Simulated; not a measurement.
Isomers of C₃H₈OSi, relaxed with PBE0-D4/def2-TZVP; electronic energies, one conformer each and not always the lowest. Functionals use def2-TZVPP; CBS adds triple-zeta CCSD(T) − MP2 to the MP2 limit of def2-TZVPP and def2-QZVPP.

(1) Order them by energy at frozen-core CCSD(T)/CBS, lowest first. (Estimate.)
A. `OC1([SiH3])CC1`
B. `C=CO[SiH2]C`
C. `C[SiH]1CCO1`
D. `C=C([SiH3])OC`
E. `O[SiH]1CCC1`
F. `C/C=C(\O)[SiH3]`
G. `CC1(O)C[SiH2]1`

(2) How do PBE-D4, r2SCAN-D4, MP2/CBS(def2), HF/CBS(def2) place them (kcal/mol, against `O[SiH]1CCC1`)? (Estimate.)

## Answers

(1) E (0.0 kcal/mol), C (7.4 kcal/mol), B (13.4 kcal/mol), F (45.1 kcal/mol), D (55.5 kcal/mol), A (56.8 kcal/mol), G (58.3 kcal/mol).

(2) Computed: 
```
           isomer  PBE-D4  r2SCAN-D4  MP2/CBS(def2)  HF/CBS(def2)
`C/C=C(\O)[SiH3]`    41.2       43.7           49.2          41.1
    `C[SiH]1CCO1`     6.3        6.1            8.8           4.5
 `OC1([SiH3])CC1`    52.5       55.0           58.7          54.7
    `C=CO[SiH2]C`    13.2       12.4           16.8           5.6
 `CC1(O)C[SiH2]1`    52.6       55.7           60.4          62.0
  `C=C([SiH3])OC`    51.8       53.9           60.3          49.3
```

Wall-clock times of runs on species here: CCSD(T)/def2-TZVPP single point (7 runs), 25 s to 3.7 min each. They ran on 2 to 4 threads of various AMD EPYC, Arm Neoverse and Intel Xeon processors, plus one NVIDIA H100 GPU for one of the runs. Shared hosts and GPUs; development build.
